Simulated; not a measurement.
`O=C(O)c1ccco1` + H₂ → `O=Cc1ccco1` + H₂O at 700 K and 1 bar (hydrogenolysis of a C–O bond).

Gas-phase electronic energies from the program, PBE0-D4/def2-TZVP geometries. CBS: MP2 limit from def2 TZ/QZ plus the TZ coupled-cluster correction, frozen cores. This one scheme is used for every species. Each species was taken in one conformer, which may not be the lowest.

```tsv
species	CCSD(T)/CBS energy (Eh)	H − E (kJ/mol)	S (J/(mol·K))
`O=C(O)c1ccco1`	-418.17235	306.9	463.7
H₂	-1.17544	46.8	155.3
`O=Cc1ccco1`	-342.97029	281.8	427.8
H₂O	-76.37941	80.5	218.4
```

H − E and S are ideal-gas, rigid-rotor, harmonic terms from PBE0-D4/def2-TZVP, for one conformer and one mirror image of each species. For small species the MP2-based limit differs from directly extrapolated CCSD(T) by up to some mEh (0.8 for H₂); such offsets cancel only in part. 1 Eh = 2625.50 kJ/mol, R = 8.31446 J/(mol·K).

Problem. By hand: ΔE, ΔH, ΔS and ΔG.

Solution. ΔE = (-342.97029) + (-76.37941) − (-418.17235) − (-1.17544) = -0.00191 Eh = -5.0 kJ/mol. Δ(H − E) = 281.8 + 80.5 − 306.9 − 46.8 = 8.6, so ΔH = 3.6 kJ/mol. ΔS = 427.8 + 218.4 − 463.7 − 155.3 = 27.2 J/(mol·K). ΔG = 3.6 − 700 × (27.2)/1000 = -15.4 kJ/mol.

Problem. By hand: the equilibrium constant, and the temperature at which ΔG would vanish if ΔH and ΔS stayed fixed.

Solution. log₁₀ K = −ΔG/(RT ln 10) = 1.1. ΔG = 0 at ΔH/ΔS = 132 K, though so small a ΔH makes that figure unsure.

TΔS isn't small against ΔH here. A doubt of 5 kJ/mol in ΔE shifts log₁₀ K by 0.4 here. Other conformers and mirror images would add mixing entropy, several J/(mol·K) or more a flexible species. These are equilibria of isolated gas molecules and say nothing of rates. Largest T1 diagnostic: 0.016 (customary marks: 0.02 for closed shells, 0.045 for open ones).

Wall-clock times of runs on species here (2 to 12 atoms): PBE0-D4/def2-TZVP relaxation (4 runs), 0.15 to 51 s each on 2 to 4 threads, plus one NVIDIA H100 GPU for one of the runs; PBE0-D4/def2-TZVP vibrational analysis (4 runs), 0.15 s to 4.2 min each on 2 to 4 threads, plus one NVIDIA H100 GPU for one of the runs. They ran on AMD EPYC 7R13 or Arm Neoverse V1 (where recorded). Some hosts and some GPUs were shared with other jobs. The program was a development build.
